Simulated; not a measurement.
Program: an electronic-structure code.

A structure relaxed at PBE0-D4/def2-TZVP, charge 0, multiplicity 1:

```
atom   x (Å)   y (Å)   z (Å)
  C1  -0.614   1.137  -0.120
  C2   0.511   0.155   0.099
  C3   0.045  -1.274   0.245
  I4   1.921   0.291  -1.548
  H5  -0.250   2.160  -0.216
  H6  -1.184   0.889  -1.018
  H7  -1.297   1.095   0.737
  H8   1.124   0.451   0.950
  H9  -0.503  -1.601  -0.641
 H10   0.877  -1.959   0.407
 H11  -0.630  -1.344   1.105
```

(1) Give its formula and SMILES.

(2) Point group (tolerance 0.08 Å, 0.16 Å for H)?

(3) Summarise the bond lengths by kind.

Answers

(1) C3H7I, `CC(C)I`.

(2) Cs.

(3) 2 × C–C 1.510 Å; 7 × C–H 1.090 to 1.096 Å; 1 × C–I 2.172 Å.

Wall-clock times of runs on this molecule (11 atoms): PBE0-D4/def2-TZVP relaxation, 19 s; PBE0-D4/def2-TZVP vibrational analysis, 2 min. They ran on 4 threads of Arm Neoverse V2. The hosts were shared, and the program was a development build.
